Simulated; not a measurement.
Input:
A basis named .json is the Basis Set Exchange file of that set.

Input:
```yaml
crystal:
  periodic: [false, false, false]
  atoms:
    - {symbol: La, position_ang: [0.23714265, 0.15670116, 0.03991453]}
    - {symbol: F, position_ang: [-1.29457714, 0.64011785, -1.35774548]}
    - {symbol: F, position_ang: [-0.20732629, -1.63255851, 1.10495345]}
basis:
  gaussian:
    orbitals: def2-QZVPP.json
magnetization: {spin_polarized: true, initial_magnetization: 1}
correlation: {method: ccsd_t, electrons: outside_noble_gas}
```

Problem. Which total energy does the run end on?

Solution. -230.90492 Eh (CCSD(T)/def2-QZVPP). The basis has 195 functions.

The spin state was set by rule; other spins were not relaxed.
